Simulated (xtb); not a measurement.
Here is a job for xtb.
```
$ xtb mol.xyz --gfn 0 --chrg 1 --alpb benzene --json

# file mol.xyz
11

Si     1.54686410     0.58087505    -0.00490702
N      0.16586354    -0.70353006    -0.13289243
Si    -1.63987507    -0.18635790     0.07942884
H      2.73268072    -0.23600687    -0.22682810
H      1.19077269     1.49310708    -1.08071010
H      1.35630647     1.07283301     1.35081633
H      0.36071494    -1.43815543     0.54667362
H      0.25281666    -1.16421227    -1.03824461
H     -1.79194812     0.77499319    -1.00177351
H     -1.62641434     0.35471912     1.42975292
H     -2.33382026    -1.45580750    -0.09274506
```

### Question
What total energy does GFN0-xTB with ALPB(benzene) (xtb) give?

### Answer
-9.4599 Eh. The run reports a solvation free energy of zero, which isn't physical for a cation in benzene, so don't read a solvent effect from this energy.

### Question
Predict the HOMO-LUMO gap from GFN0-xTB with ALPB(benzene).

### Answer
5.66 eV
